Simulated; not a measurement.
All-electron atom: S V in [Ne] 3s2. Method: non-relativistic Kohn-Sham, LDA (Slater exchange, Perdew-Zunger correlation), spin-polarised, spherical densities, point nucleus; computed with a radial shooting solver on a logarithmic mesh with Libxc functionals.

Unscreened Slater integrals over Kohn-Sham orbitals (cm^-1). They are taken over the spin-up orbitals. Empty in this configuration: 3p.

F0(3s,3s): 134360
F0(3s,2p): 177390
G1(3s,2p): 15047
F0(3s,2s): 175470
G0(3s,2s): 11988
F0(3s,1s): 196250
G0(3s,1s): 6360.7
F0(3s,3p): 129800
G1(3s,3p): 87135
F0(2p,2p): 456950
F2(2p,2p): 211510
F0(2p,2s): 430870
G1(2p,2s): 254640
F0(2p,1s): 638760
G1(2p,1s): 92935
F0(2p,3p): 169470
F2(2p,3p): 33088
G0(2p,3p): 13917
G2(2p,3p): 14028
F0(2s,2s): 413650
F0(2s,1s): 583860
G0(2s,1s): 48558
F0(2s,3p): 166950
G1(2s,3p): 10716
F0(1s,1s): 2116100
F0(1s,3p): 188600
G1(1s,3p): 11094
F0(3p,3p): 125760
F2(3p,3p): 64444

Timing: the run behind this took 0.11 s of wall time on one thread (processor not recorded).
